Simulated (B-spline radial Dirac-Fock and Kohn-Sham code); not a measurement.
# Photoemission from Db at Mg Kα (1253.6 eV), detector at θ = 45°, φ = 0°

System: atomic dubnium, configuration [Rn] 5f14 6d3 7s2 (predicted ground configuration). These are calculated numbers from a radial finite-basis atomic code; the model is Dirac-Hartree-Slater photoionisation with a Latter tail; cross sections with all multipoles, angular parameters from the dipole term and its interference with E2. Thresholds are orbital energies of the model. For linearly polarised light dσ/dΩ = σ/(4π) [1 + β P₂(cos θ) + (δ + γ cos²θ) sin θ cos φ], with θ from the polarisation vector and φ the angle between the beam and the projection of the electron momentum on the plane normal to the polarisation. The dipole factor is 1 + βP₂ and the non-dipole term is the rest of the bracket. Open shells are filled statistically over j.

The run's input, task.json:

```json
{"items": [{
  "Z": 105,
  "q": 0,
  "cfg": [[1, 0, 2], [2, 0, 2], [2, 1, 6], [3, 0, 2], [3, 1, 6], [3, 2, 10], [4, 0, 2], [4, 1, 6], [4, 2, 10], [4, 3, 14], [5, 0, 2], [5, 1, 6], [5, 2, 10], [5, 3, 14], [6, 0, 2], [6, 1, 6], [6, 2, 3], [7, 0, 2]],
  "A": 268,
  "rrms": 5.9599,
  "do": "xps",
  "hv": [57.5, 58.8, 60, 62.8, 71.6, 75.5, 82.1, 105.0, 114.0, 175.0, 277.0, 288.0, 377.0, 526.0, 546.0, 892.0, 1020.0, 1140.0, 1190.0, 1253.6, 1486.9, 2984.4, 3180.0, 4000, 4070.0, 5414.7, 7230.0, 11700.0, 12000, 15000]
}]}
```

Launch: `python xray2_run.py task.json out`

```
subshell  threshold (eV)  σ (kb)      β      γ       δ  dipole factor  non-dipole term  dσ/dΩ (kb/sr)
   4d5/2          1193.3     309  -0.07  -0.08  -0.053          0.983           -0.065           22.6
   4f5/2           760.6     863   0.47  -0.07  -0.004          1.118           -0.029           74.8
   4f7/2           735.3    1120   0.53  -0.08  -0.002          1.132           -0.030           98.0
      5s           562.3    14.2   0.74   0.62   0.014          1.185           +0.230           1.60
   5p1/2           473.0    9.35   0.30   0.55   0.040          1.075           +0.221          0.965
   5p3/2           334.6    56.6   0.74   0.35   0.037          1.185           +0.149           6.01
   5d3/2           203.0    60.4   0.53   0.24   0.034          1.132           +0.111           5.97
   5d5/2           182.7    94.5   1.03   0.25   0.017          1.257           +0.100           10.2
   5f5/2           32.53    91.6   0.93  -0.03   0.014          1.232           -0.001           8.97
   5f7/2           28.93     116   0.97  -0.04   0.017          1.243           -0.002           11.5
      6s           89.04    3.71   0.97   0.67   0.008          1.243           +0.241          0.438
   6p1/2           60.07    2.23   0.66   0.76  -0.006          1.165           +0.263          0.253
   6p3/2           36.04    9.78   0.91   0.36   0.014          1.228           +0.139           1.06
   6d3/2            5.95    1.36   0.67   0.23   0.013          1.168           +0.091          0.136
   6d5/2            4.60    1.79   1.14   0.21   0.005          1.285           +0.078          0.194
      7s            8.01   0.381   1.00   0.67   0.007          1.251           +0.241         0.0452
```
